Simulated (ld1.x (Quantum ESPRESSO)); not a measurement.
**Building the RRKJ potential for Mg (Z = 12) (LDA (PZ), scalar-relativistic).**

magnesium (Mg), norm-conserving RRKJ (Kleinman–Bylander form), made with ld1.x (Quantum ESPRESSO) 7.5 (LDA (PZ), scalar-relativistic). Core [He], reference 2s2 2p6 3s1.5 3p0.5. Waves: 2s (bound): rc 0.30 bohr; 3d channel at 0.2 Ry: rc 0.95 bohr; 2p (bound): rc 0.95 bohr. Local part: the p channel. Core correction: a·sin(br)/r model core inside 0.15 bohr. rho0 = 0.02.

Occupied shells without a wave of their own: 3p, 3s. They enter only through the test configuration that unscreens the potential, and ld1.x also counts them in the model core charge.

Does the generator finish with these settings?

No. ld1.x (Quantum ESPRESSO) 7.5 stopped with "compute_chi: n is too large": the Bessel-function wave could not be built (negative determinant in compute_phi), and the routine for χ then failed on it.

The run behind this lasted 0.05 s of wall time on one thread (processor not recorded).
